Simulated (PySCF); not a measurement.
This PySCF input asks for the NMR shieldings of `CCC[SiH](O)O`, C3H10O2Si; the geometry comes from GFN2-xTB.

```python
import basis_set_exchange as bse
import numpy as np
from pyscf import gto, dft
from pyscf.prop import nmr

atoms = """
C     2.483634    0.129759   -0.021319
C     1.095939   -0.494952   -0.106503
C    -0.010261    0.555139   -0.062614
Si   -1.746703   -0.199504   -0.158669
O    -1.883146   -1.258392    1.060002
O    -2.937319    0.898208    0.082064
H     2.647651    0.810161   -0.855279
H     3.254211   -0.637925   -0.048310
H     2.592434    0.691856    0.904190
H     0.956360   -1.190545    0.721875
H     1.012516   -1.067793   -1.032291
H     0.094868    1.134344    0.857979
H     0.141066    1.256508   -0.887153
H    -1.974371   -0.869720   -1.441359
H    -2.741883   -1.423016    1.440661
H    -2.992596    1.674815   -0.464685
"""
names = dict.fromkeys(["C", "Si", "O", "H"], "pcSseg-1")
basis = {el: gto.basis.parse(bse.get_basis(n, elements=[el], fmt="nwchem")) for el, n in names.items()}
mol = gto.M(atom=atoms, basis=basis, charge=0, verbose=0)
mf = dft.RKS(mol, xc="PBE0")
mf.grids.level = 2
mf.grids.alignment = dft.numint.BLKSIZE   # the property module wants whole blocks of grid points
mf.conv_tol = 1e-9
mf.kernel()

calc = nmr.RKS(mf)   # GIAO
C = mf.mo_coeff
Co = C[:, mf.mo_occ > 0]
resp = mf.gen_response(singlet=True, hermi=2)
def vind(x):   # induced exchange potential for any number of trial vectors
    d = np.einsum("pi,xij,qj->xpq", C, 2 * x.reshape(-1, C.shape[1], Co.shape[1]), Co, optimize=True)
    return np.einsum("xpq,pi,qj->xij", resp(d - d.transpose(0, 2, 1)), C, Co, optimize=True).ravel()
mo1, _ = nmr.rhf.solve_mo1(calc, with_cphf=vind)
sigma = calc.kernel(mo1)
for i, s in enumerate(sigma):   # ppm
    print("%2d %-2s %9.2f" % (i, mol.atom_pure_symbol(i), np.trace(s) / 3))
```

**Question.** What are the results?

**Answer.** 
```
 0 C     165.88
 1 C     168.22
 2 C     162.20
 3 Si    366.17
 4 O     298.41
 5 O     289.48
 6 H      30.87
 7 H      30.33
 8 H      30.75
 9 H      30.18
10 H      30.47
11 H      31.07
12 H      31.50
13 H      26.51
14 H      29.94
15 H      30.52
```

These numbers come from an equivalent density-fitted implementation of the same equations, which agrees with the script to about 0.01 ppm for H and up to a few tenths of a ppm for heavy atoms, so last digits may differ.

**Question.** Turn these shieldings into chemical shifts. δ = σ(ref) − σ, references computed at the same level: 13C (σ = 186.93 ppm) and 29Si (σ = 349.16 ppm) and 1H (σ = 31.72 ppm) against TMS; 17O (σ = 336.08 ppm) vs H2O.

**Answer.** Averaging equivalent atoms: C 2: 24.7; C 0: 21.0; C 1: 18.7; Si 3: -17.0; O 4/5: 42.1; H 13: 5.21; H 14/15: 1.49; H 9/10: 1.39; H 6/7/8: 1.07; H 11/12: 0.43 ppm. Experimental scales use liquid or dissolved standards, which lie at an offset from isolated H2O (liquid H2O: subtract about 36 ppm).

Size and cost of the density-fitted run: 159 basis functions, 24 s wall time on 1 thread of an Arm Neoverse V1, shared host; peak memory 0.73 GiB.
